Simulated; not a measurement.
Polarisability of the actinium ion Ac3+, [Rn], at imaginary frequency. Calculated with a radial shooting solver on a logarithmic mesh with Libxc functionals: scalar-relativistic Kohn-Sham, exchange-only LDA, spin-unpolarised, spherical densities, finite nucleus; Fermi nuclear charge, rms radius 5.6697 fm. Response by self-consistent Sternheimer equations with the Hartree and adiabatic exchange-only LDA kernel, the relativistic mass of each level held fixed and spin-orbit coupling left out.

w (hartree),alpha1(iw) (bohr^3),alpha2(iw) (bohr^5)
0.00266,10.21,43.56
0.0143,10.20,43.55
0.0360,10.19,43.50
0.0697,10.15,43.35
0.118,10.05,42.96
0.186,9.822,42.11
0.280,9.378,40.43
0.413,8.581,37.39
0.605,7.317,32.47
0.892,5.626,25.60
1.35,3.807,17.65
2.12,2.252,10.21
3.59,1.140,4.704
6.94,0.4385,1.578
17.5,0.1030,0.2936

Static values: alpha1 = 10.21 bohr^3 (1.513 angstrom^3; uncoupled 17.46), alpha2 = 43.56 bohr^5, alpha3 = 341.3 bohr^7. C6 = 81.52, C8 = 1787, triple-dipole C9 = 593.6 atomic units. One-pole (London) frequency 4 C6 / (3 alpha1^2) = 1.043 hartree, against 1.469 for minus the highest occupied eigenvalue.

The run behind this took 1.1 s (wall time) on one thread (processor not recorded).
